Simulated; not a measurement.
Question: The table gives one normalised radial function P(r) = r R(r) (large component) of Np56+ in [Ar] 3d10 4s2 4p5.75 4d1 5p0.25 (r in bohr). Method: Dirac Kohn-Sham, PBE, spin-unpolarised, spherical densities, finite nucleus; open shells fill j = l - 1/2 first; Fermi nuclear charge, rms radius 5.7436 fm; computed with a radial shooting solver on a logarithmic mesh with Libxc functionals.

r            P
0.0006898   0.0301
0.000784    0.0337
0.000891    0.0379
0.001013    0.0425
0.001142    0.0475
0.001298    0.0534
0.001475    0.0603
0.001676    0.0681
0.00189     0.0764
0.002148    0.0866
0.002442    0.0984
0.002775    0.1118
0.003129    0.1263
0.003556    0.1440
0.004042    0.1642
0.004593    0.1874
0.005179    0.2121
0.005886    0.2418
0.00669     0.2752
0.007604    0.3124
0.008573    0.3506
0.009744    0.3947
0.01107     0.4414
0.01259     0.4894
0.01419     0.5339
0.01613     0.5782
0.01833     0.6155
0.02083     0.6411
0.02349     0.6491
0.0267      0.6344
0.03035     0.5888
0.03449     0.5057
0.03889     0.3895
0.0442      0.2234
0.05023     0.0176
0.05709    -0.2162
0.06437    -0.4423
0.07316    -0.6621
0.08315    -0.8224
0.0945     -0.8821
0.1066     -0.8146
0.1211     -0.5926
0.1376     -0.2255
0.1564      0.2378
0.1764      0.6800
0.2005      1.0469
0.2278      1.1868
0.259       1.0151
0.292       0.5635
0.3318     -0.1409
0.3771     -0.8989
0.4286     -1.4997
0.4833     -1.7760
0.5493     -1.7204
0.6243     -1.3846
0.7096     -0.9325
0.8        -0.5450
0.9093     -0.2544
1.033      -0.0960
1.175      -0.0286
1.324      -0.0073
1.505      -0.0013

Which n and l does it have? It may be an empty orbital.

Answer: n = 5, l = 1: the number of nodes gives n - l - 1 = 3, the rise at small r points to l (for j = l - 1/2 the large component starts outside the nucleus as r^gamma with gamma = sqrt(l^2 - (Z/c)^2) = 0.73 and the r^(l+1) term takes over further out; the orbital of l - 1 with the same j starts with the same power, but with a larger coefficient, and does not steepen), and the extent must fit the shell. The curve is that of 5p1/2; the two j differ most near the nucleus, where j = l - 1/2 has the larger amplitude, and in heavy atoms j = l - 1/2 is also the more compact. 5p1/2: eigenvalue -2298.4 eV, 3 radial nodes at r = 0.0507, 0.147, 0.324 bohr, <r> = 0.487 bohr, 90 % of the charge inside 0.680 bohr.

Time and hardware: the run behind this took 0.15 s of wall time on one thread (processor not recorded).
